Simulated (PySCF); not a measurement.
## How methods differ on the ionisation energy of Np⁷⁹⁺

Np⁷⁹⁺ [Ne] 3s2 3p2 [3p1/2^2, M_J = 0] → Np⁸⁰⁺ [Ne] 3s2 3p1 [3p1/2^1, M_J = 1/2], as a difference of total energies. All numbers are calculated (PySCF 2.14, the two-component X2C-1e Hamiltonian, in an even-tempered Gaussian basis (17 s from 32 bohr⁻², ratio 2.4; 15 p from 42 bohr⁻², ratio 2.4; 4 d from 140 bohr⁻², ratio 2.6; 4 f from 210 bohr⁻², ratio 2.6)). Correlated levels: 1s2 frozen; the 50 highest virtual spinors dropped. "Screened" scales the spin-orbit matrix elements by Boettger's factors to mimic the two-electron term; Breit and QED terms are absent.

```json
{"method": "GHF (spin-free)", "ionisation energy (eV)": "10955.8"}
{"method": "GMP2 (spin-free)", "ionisation energy (eV)": "10956.8"}
{"method": "GHF (screened spin-orbit)", "ionisation energy (eV)": "11751.4"}
{"method": "GMP2 (screened spin-orbit)", "ionisation energy (eV)": "11753.2"}
```

Breit and QED terms and the two-electron picture change are absent.

The spin-free rows relax to the high-spin LS determinant and lack the spin-orbit shift.

The labels give the starting determinants; with spin-orbit coupling the two ends relaxed to ⟨J²⟩ = 0.00, ⟨L²⟩ = 1.38, ⟨S²⟩ = 1.38 and ⟨J²⟩ = 0.75, ⟨L²⟩ = 2.08, ⟨S²⟩ = 0.83.

For comparison: 11730 ± 140 eV (theoretical estimate listed by NIST; NIST Atomic Spectra Database, ionization energies).
